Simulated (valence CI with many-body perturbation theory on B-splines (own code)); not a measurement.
E1 line list for Sg LXXV

Method: configuration interaction combined with many-body perturbation theory (CI+MBPT): four valence electrons over a frozen Dirac-Fock core [Ar] 3d10, a basis of 11 s, 11 p, 9 d, 7 f, 5 g, 2 h, 1 i functions for each j, with the one-electron correlation potential Σ1, the two-electron term Σ2, the three-electron term Σ3, Breit, model QED; selected CI, second order for the rest (own B-spline code, finite nucleus).

The last digits are not significant, and no measured levels were compared; by estimate large intervals hold to a few tenths of a per cent, small ones and those within an open d or f shell to about a per cent.

Lines 151 to 200 of 268 in falling wavelength, among levels below 16596 × 10³ cm⁻¹, chosen from the strongest by gf and those to the six lowest levels. Wavelengths and rates use the calculated energies. Electric multipoles are in the length gauge, E1 and E2 with the static RPA response of the core. Weak lines are less certain than strong ones. Lines between different terms over intervals too small for the method are left out, as are lines whose strength nearly cancels. The highest levels of a list are the least certain.

Levels are named by their leading jj configuration (3d3/2^4 stands for four electrons in 3d with j = 3/2), which in mixed levels can hold well under half, so a name can repeat and another be missing. Letters in brackets count levels of one name in rising energy.

```
λ vac (Å)                           Upper                   Lower   A (s⁻¹)  log gf  Branch %
    13.96  (4s 4p1/2 4p3/2 4d5/2) J=4 [c]  (4s^2 4p1/2 4d5/2) J=3  8.54e+12    0.35      83.5
    13.93          (4s 4p1/2 4p3/2^2) J=0  (4s^2 4p1/2 4p3/2) J=1  7.39e+12   -0.67     100.0
    13.92          (4s 4p1/2^2 4f5/2) J=2  (4s^2 4p1/2 4p3/2) J=2  3.75e+12   -0.26      76.3
    13.89  (4s 4p1/2 4p3/2 4d5/2) J=1 [b]  (4s^2 4p1/2 4d5/2) J=2  5.66e+12   -0.31      75.3
    13.89  (4s 4p1/2 4p3/2 4d3/2) J=1 [d]  (4s^2 4p1/2 4d3/2) J=1  9.18e+12   -0.10      22.6
    13.88       (4p1/2^2 4p3/2 4d3/2) J=2  (4s 4p1/2^2 4d3/2) J=1  3.18e+12   -0.34      52.7
    13.88  (4s 4p1/2 4p3/2 4d3/2) J=2 [b]  (4s^2 4p1/2 4d3/2) J=2  9.63e+12    0.14      73.3
    13.86           (4p1/2^2 4p3/2^2) J=0  (4s 4p1/2^2 4p3/2) J=1  1.33e+13   -0.42      98.4
    13.86  (4s 4p1/2 4p3/2 4d3/2) J=2 [d]  (4s^2 4p1/2 4d3/2) J=1  1.77e+13    0.41      44.5
    13.83       (4p1/2^2 4p3/2 4d3/2) J=1  (4s 4p1/2^2 4d3/2) J=2  2.01e+12   -0.76      22.3
    13.83          (4s 4p1/2^2 4f5/2) J=3  (4s^2 4p1/2 4p3/2) J=2  1.81e+11   -1.44      12.8
    13.82  (4s 4p1/2 4p3/2 4d3/2) J=0 [b]  (4s^2 4p1/2 4d3/2) J=1  1.21e+13   -0.46      33.5
    13.82          (4s 4p1/2^2 4f5/2) J=2  (4s^2 4p1/2 4p3/2) J=1  1.82e+10   -2.58       0.4
    13.81      (4s 4p1/2 4p3/2^2) J=1 [a]  (4s^2 4p1/2 4p3/2) J=2  5.01e+11   -1.37       3.8
    13.81       (4p1/2^2 4p3/2 4d3/2) J=3  (4s 4p1/2^2 4d3/2) J=2  1.13e+13    0.35      96.0
    13.81          (4s 4p1/2^2 4p3/2) J=1      (4s^2 4p1/2^2) J=0  9.65e+12   -0.08      98.4
    13.80  (4s 4p1/2 4p3/2 4d3/2) J=3 [b]  (4s^2 4p1/2 4d3/2) J=2  7.73e+12    0.19      38.6
    13.79       (4p1/2^2 4p3/2 4d3/2) J=0  (4s 4p1/2^2 4d3/2) J=1  7.12e+12   -0.69      96.3
    13.78  (4s 4p1/2 4p3/2 4d3/2) J=1 [b]  (4s^2 4p1/2 4d3/2) J=2  8.21e+12   -0.15      39.4
    13.76      (4s 4p1/2 4p3/2^2) J=2 [b]  (4s^2 4p1/2 4p3/2) J=2  1.33e+13    0.28      95.7
    13.75      (4s 4p1/2 4p3/2^2) J=1 [b]  (4s^2 4p1/2 4p3/2) J=2  1.55e+13    0.12      71.2
    13.74  (4s 4p1/2 4p3/2 4d3/2) J=2 [c]  (4s^2 4p1/2 4d3/2) J=2  1.47e+12   -0.68       5.6
    13.74  (4s 4p1/2 4p3/2 4d5/2) J=2 [c]  (4s^2 4p1/2 4d5/2) J=3  9.92e+12    0.15      76.0
    13.74  (4s 4p1/2 4p3/2 4d5/2) J=1 [c]  (4s^2 4p1/2 4d5/2) J=2  5.33e+12   -0.34      72.2
    13.72  (4s 4p1/2 4p3/2 4d3/2) J=1 [c]  (4s^2 4p1/2 4d3/2) J=2  1.01e+13   -0.07      49.0
    13.72  (4s 4p1/2 4p3/2 4d3/2) J=3 [c]  (4s^2 4p1/2 4d3/2) J=2  1.05e+13    0.32      51.4
    13.72       (4p1/2^2 4p3/2 4d3/2) J=1  (4s 4p1/2^2 4d3/2) J=1  6.58e+12   -0.25      72.9
    13.72           (4p1/2^2 4p3/2^2) J=2  (4s 4p1/2^2 4p3/2) J=2  6.01e+12   -0.07      43.5
    13.71  (4s 4p1/2 4p3/2 4d5/2) J=3 [d]  (4s^2 4p1/2 4d5/2) J=3  1.07e+13    0.32      78.6
    13.71      (4s 4p1/2 4p3/2^2) J=1 [a]  (4s^2 4p1/2 4p3/2) J=1  1.25e+13    0.03      95.5
    13.71  (4s 4p1/2 4p3/2 4d5/2) J=2 [c]  (4s^2 4p1/2 4d5/2) J=2  1.35e+12   -0.72      10.4
    13.67  (4s 4p1/2 4p3/2 4d5/2) J=2 [d]  (4s^2 4p1/2 4d5/2) J=3  4.54e+12   -0.20      26.8
    13.66      (4s 4p1/2 4p3/2^2) J=2 [b]  (4s^2 4p1/2 4p3/2) J=1  1.61e+11   -1.65       1.2
    13.65      (4s 4p1/2 4p3/2^2) J=1 [b]  (4s^2 4p1/2 4p3/2) J=1  6.17e+12   -0.29      28.4
    13.64  (4s 4p1/2 4p3/2 4d5/2) J=2 [d]  (4s^2 4p1/2 4d5/2) J=2  8.84e+12    0.09      52.3
    13.52  (4s 4p1/2 4p3/2 4d3/2) J=1 [a]  (4s 4p1/2^2 4p3/2) J=1  4.72e+07   -5.41       0.0
    13.51  (4s 4p1/2 4p3/2 4d3/2) J=0 [a]  (4s 4p1/2^2 4p3/2) J=1  1.94e+12   -1.28      95.1
    13.50  (4s 4p1/2 4p3/2 4d3/2) J=2 [a]  (4s 4p1/2^2 4p3/2) J=1  9.01e+11   -0.91      27.6
    13.40  (4s 4p1/2 4p3/2 4d3/2) J=1 [d]  (4s^2 4p1/2 4d3/2) J=2  2.55e+11   -1.69       0.6
    13.37  (4s 4p1/2 4p3/2 4d3/2) J=2 [d]  (4s^2 4p1/2 4d3/2) J=2  2.57e+12   -0.46       6.5
    13.19  (4s 4p1/2 4p3/2 4d3/2) J=1 [a]  (4s 4p1/2^2 4p3/2) J=2  2.21e+11   -1.76      46.1
    13.17  (4s 4p1/2 4p3/2 4d3/2) J=2 [a]  (4s 4p1/2^2 4p3/2) J=2  1.66e+12   -0.67      50.9
    13.13          (4s 4p1/2^2 4f7/2) J=3  (4s^2 4p1/2 4p3/2) J=2  1.31e+09   -3.62       0.2
    13.11  (4s 4p1/2 4p3/2 4d3/2) J=3 [a]  (4s 4p1/2^2 4p3/2) J=2  3.48e+11   -1.20      47.1
    13.06  (4s 4p1/2 4p3/2 4d3/2) J=2 [b]  (4s 4p1/2^2 4p3/2) J=1  2.68e+11   -1.46       2.0
    12.98  (4s 4p1/2 4p3/2 4d3/2) J=1 [b]  (4s 4p1/2^2 4p3/2) J=1  7.47e+11   -1.25       3.6
    12.94  (4s 4p1/2 4p3/2 4d3/2) J=2 [c]  (4s 4p1/2^2 4p3/2) J=1  9.66e+10   -1.92       0.4
    12.93  (4s 4p1/2 4p3/2 4d3/2) J=1 [c]  (4s 4p1/2^2 4p3/2) J=1  6.62e+09   -3.30       0.0
    12.85              (4s^2 4d3/2^2) J=2  (4s^2 4p1/2 4d3/2) J=1  2.66e+13    0.52      55.4
    12.75  (4s 4p1/2 4p3/2 4d3/2) J=2 [b]  (4s 4p1/2^2 4p3/2) J=2  3.09e+12   -0.42      23.5
```

Task: How does gf follow from A for the line at 13.65 Å?

Result: gf = 1.4992 × (2J+1)_upper × A / σ², with σ = 7325518 cm⁻¹ and 2J+1 = 3: gf = 0.517.

Time and hardware: the run behind this needed 3 min of wall time on one thread of Arm Neoverse V2. The host was shared, so the time is rough.
